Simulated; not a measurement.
Values are calculated unless marked as measured or tabulated.
Question: Valence configurations of the radon ion Rn+. Code: a radial shooting solver on a logarithmic mesh with Libxc functionals. Model: scalar-relativistic Kohn-Sham, SCAN, spin-polarised, spherical densities, finite nucleus; open shells are filled with parallel spins first (spin-orbit coupling, left out, can overturn this in heavy ions); meta-GGA in the generalised Kohn-Sham scheme; Fermi nuclear charge, rms radius 5.6915 fm. Order these by energy: [Xe] 4f14 5d10 6s1 6p6; [Hg] 6p5; [Xe] 4f14 5d10 6s1.5 6p5.5; [Xe] 4f14 5d9 6s2 6p6; [Xe] 4f13.5 5d10 6s2 6p5.5; [Xe] 4f13 5d10 6s2 6p6.

Answer: From the lowest, in eV above it: [Hg] 6p5 0.000; [Xe] 4f14 5d10 6s1.5 6p5.5 7.591; [Xe] 4f14 5d10 6s1 6p6 15.228; [Xe] 4f14 5d9 6s2 6p6 41.955; [Xe] 4f13.5 5d10 6s2 6p5.5 108.64; [Xe] 4f13 5d10 6s2 6p6 222.20. NIST lists [Hg] 6p5 as the ground configuration; this level of theory agrees among the configurations tried. The energies are those of spherical high-spin densities, not of single terms.

Cost: 6 timed runs behind this took 0.33 to 0.44 s of wall time each (median 0.38 s), on one thread (processor not recorded).
